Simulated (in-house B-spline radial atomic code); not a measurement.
**Binding energies in Cf4+**

NIST's tabulated ground configuration is [Rn] 5f8; each binding energy is the energy of the ion with one electron taken from that subshell, relaxed, less that of the parent. Computed with a B-spline radial code for spherical atoms: Dirac-Hartree-Fock, average of configuration, Fermi nucleus of rms radius 5.84348 fm. Energies include first-order Breit, QED and recoil terms.

```tsv
subshell	X-ray name	binding energy (eV)	-ε (eV)	relaxation (eV)
1s	K	134990	136022.6	110.7
2s	L1	26075.2	26274.0	66.2
2p1/2	L2	25163.4	25369.7	72.5
2p3/2	L3	19961.4	20098.5	65.0
3s	M1	6824.8	6891.3	37.8
3p1/2	M2	6410.7	6478.4	39.6
3p3/2	M3	5182.5	5232.5	35.5
3d3/2	M4	4542.3	4592.3	39.5
3d5/2	M5	4305.6	4350.9	38.2
4s	N1	1877.1	1902.5	18.1
4p1/2	N2	1686.2	1711.3	18.3
4p3/2	N3	1353	1372.2	16.1
4d3/2	N4	1052.1	1070.4	16.6
4d5/2	N5	992.3	1009.2	16.0
5s	O1	477.3	486.5	7.3
5p1/2	O2	397.8	406.4	7.0
5p3/2	O3	314.3	320.7	5.8
5d3/2	O4	195.1	200.4	5.1
5d5/2	O5	182.5	187.2	4.7
6s	P1	109.8	111.5	1.3
6p1/2	P2	82.91	84.30	1.12
6p3/2	P3	67.32	68.11	0.71
5f	-	54.35	56.82	2.64
```

Relaxation = -ε minus the binding energy without Breit, QED and recoil terms.

Emission lines follow as differences of binding energies, with λ = 12398.42 eV·Å / E:

```
 line          holes  energy (eV)  wavelength (Å)
 K-L3     1s → 2p3/2     115028.8         0.10779
 K-L2     1s → 2p1/2     109826.8         0.11289
 K-M3     1s → 3p3/2     129807.7        0.095514
L3-M5  2p3/2 → 3d5/2      15655.8         0.79194
L2-M4  2p1/2 → 3d3/2      20621.1         0.60125
L1-M3     2s → 3p3/2      20892.7         0.59343
L3-M1     2p3/2 → 3s      13136.6         0.94381
L2-N4  2p1/2 → 4d3/2      24111.3         0.51422
```

(1) What screening constant σ does Moseley's law, E = (3/4)·13.6057 eV·(Z - σ)², need for K-L3?

Moseley's non-relativistic formula needs a falling, then negative, screening constant for heavy elements, because relativity binds the 1s electron more strongly than the formula allows.

(2) What does it cost to remove both a 4d5/2 and a 6p1/2 electron?

(3) What does it cost to remove both a 4d3/2 and a 5d5/2 electron?

(4) What does it cost to remove both a 3s and a 5p1/2 electron?

Results:

(1) σ = -8.17.

(2) 1092.2 eV, which is 16.98 eV more than the two single binding energies together.

(3) 1259.2 eV, which is 24.59 eV more than the two single binding energies together.

(4) 7252.6 eV, which is 30.01 eV more than the two single binding energies together.

Run times: 39 timed runs behind this took 1.5 to 2 s of wall time each (median 1.7 s), on one thread (processor not recorded).
